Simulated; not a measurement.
Results of a calculation; reference values are marked as such.
Valence configurations of the polonium ion Po+. Code: a radial shooting solver on a logarithmic mesh with Libxc functionals. Model: scalar-relativistic Kohn-Sham, PBE, spin-polarised, spherical densities, point nucleus; open shells are filled with parallel spins first (spin-orbit coupling, left out, can overturn this in heavy ions). Energies are relative to [Hg] 6p3; eigenvalues in eV for spin up.

valence                     E (eV)  moment (Bohr magnetons)    e(4f)    e(5d)    e(6p)    e(6s)
[Hg] 6p3                     0.000                        3  -181.56  -41.767  -13.772  -25.671
[Xe] 4f14 5d10 6s1.5 6p3.5   6.099                        3  -182.49  -42.644  -14.142  -26.248
[Xe] 4f14 5d10 6s1 6p4      12.235                        3  -183.40  -43.511  -14.507  -26.817
[Xe] 4f14 5d9.5 6s2 6p3.5   15.203                        3  -184.98  -44.384  -14.358  -26.755
[Xe] 4f14 5d9 6s2 6p4       31.096                        3  -188.39  -46.975  -14.918  -27.808
[Xe] 4f14 5d8 6s2 6p5       64.920                        3  -195.21  -52.087  -15.977  -29.826
[Xe] 4f13.5 5d10 6s2 6p3.5  87.220                        3  -192.48  -45.226  -14.396  -26.847
[Xe] 4f13 5d10 6s2 6p4      179.09                        3  -203.53  -48.718  -14.994  -27.995
[Xe] 4f13 5d9 6s2 6p5       215.21                        3  -210.47  -53.945  -16.058  -30.030
[Xe] 4f12 5d10 6s2 6p5      377.08                        3  -226.06  -55.801  -16.136  -30.224

NIST lists [Hg] 6p3 as the ground configuration; this level of theory agrees among the configurations tried. The energies are those of spherical high-spin densities, not of single terms.

Timing: 10 timed runs behind this took 0.51 to 0.54 s of wall time each (median 0.54 s), on one thread (processor not recorded).
